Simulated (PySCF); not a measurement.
FH₈NSi₃. Atoms are numbered in the order given.

```xyz
13

Si    -1.3090    -0.8220    -0.1597
F     -2.9492    -0.6366    -0.1576
Si    -0.2301     1.2569     0.0873
Si     1.9696     0.4962     0.4225
N      1.9713    -1.0254    -0.4715
H     -0.9415    -1.4623    -1.4699
H     -0.9601    -1.7345     0.9818
H     -0.7658     2.0348     1.2602
H     -0.3822     2.0933    -1.1578
H      3.0482     1.4994     0.0710
H      2.1568     0.1269     1.8699
H      1.8614    -0.9744    -1.4892
H      2.6999    -1.7109    -0.2475
```
Charge 0, spin multiplicity 1.

Coordinates come from a PBE-D3(BJ)/def2-SVP optimisation. This is a generated structure with no PubChem entry under its InChIKey; it may be hypothetical. One conformer was computed; it need not be the lowest.

Level of theory: HF/def2-TZVP (PySCF).

ESP charges are fitted to the potential on shells at 1.4 to 2.0 van der Waals radii. Atomic charges (e):

```json
[
 {"atom": "Si1", "ESP fit": "0.65", "meta-Löwdin": "0.85"},
 {"atom": "F2", "ESP fit": "-0.36", "meta-Löwdin": "-0.58"},
 {"atom": "Si3", "ESP fit": "0.05", "meta-Löwdin": "0.17"},
 {"atom": "Si4", "ESP fit": "0.56", "meta-Löwdin": "0.65"},
 {"atom": "N5", "ESP fit": "-1.07", "meta-Löwdin": "-0.76"},
 {"atom": "H6", "ESP fit": "-0.13", "meta-Löwdin": "-0.14"},
 {"atom": "H7", "ESP fit": "-0.12", "meta-Löwdin": "-0.14"},
 {"atom": "H8", "ESP fit": "-0.07", "meta-Löwdin": "-0.10"},
 {"atom": "H9", "ESP fit": "-0.06", "meta-Löwdin": "-0.11"},
 {"atom": "H10", "ESP fit": "-0.14", "meta-Löwdin": "-0.15"},
 {"atom": "H11", "ESP fit": "-0.11", "meta-Löwdin": "-0.14"},
 {"atom": "H12", "ESP fit": "0.39", "meta-Löwdin": "0.22"},
 {"atom": "H13", "ESP fit": "0.41", "meta-Löwdin": "0.23"}
]
```

Computed Mayer and Wiberg (Löwdin basis) orders of the bonds:
```tsv
bond	Mayer	Wiberg
Si1–F2	0.89	1.56
Si1–Si3	0.97	1.09
Si3–Si4	0.96	1.08
Si4–N5	1.01	1.45
Si1–H6	0.95	0.95
Si1–H7	0.95	0.95
Si3–H8	0.96	0.94
Si3–H9	0.96	0.94
Si4–H10	0.95	0.95
Si4–H11	0.97	0.94
N5–H12	0.91	0.96
N5–H13	0.92	0.96
```
